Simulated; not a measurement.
Reaction (substitution at a C–N bond): `C=C=C(N)[SiH3]` + HCl → `C=C=C([SiH3])Cl` + NH₃

Calculated with an electronic-structure code (gas phase, PBE0-D4/def2-TZVP geometries, no zero-point term in ΔE). CBS: MP2 limit from def2 TZ/QZ plus the TZ coupled-cluster correction, frozen cores. This one scheme is used for every species. Each species was taken in one conformer, which may not be the lowest.

| species | MP2/def2-QZVPP energy (Eh) |
| --- | --- |
| `C=C=C(N)[SiH3]` | -461.95028 |
| HCl | -460.33593 |
| `C=C=C([SiH3])Cl` | -865.81196 |
| NH₃ | -56.47584 |

(1) Work out ΔE.

Largest T1 diagnostic among the species: 0.013.

## Answers

(1) ΔE = (-865.81196) + (-56.47584) − (-461.95028) − (-460.33593) = -0.00159 Eh = -0.04 eV. CCSD(T)/CBS gives -0.03 eV.

Wall-clock times of runs on species here: MP2/def2-QZVPP single point (2 runs), 8 to 15 s each. They ran on 4 threads of AMD EPYC 9R45 or Arm Neoverse V2. Shared hosts; development build.
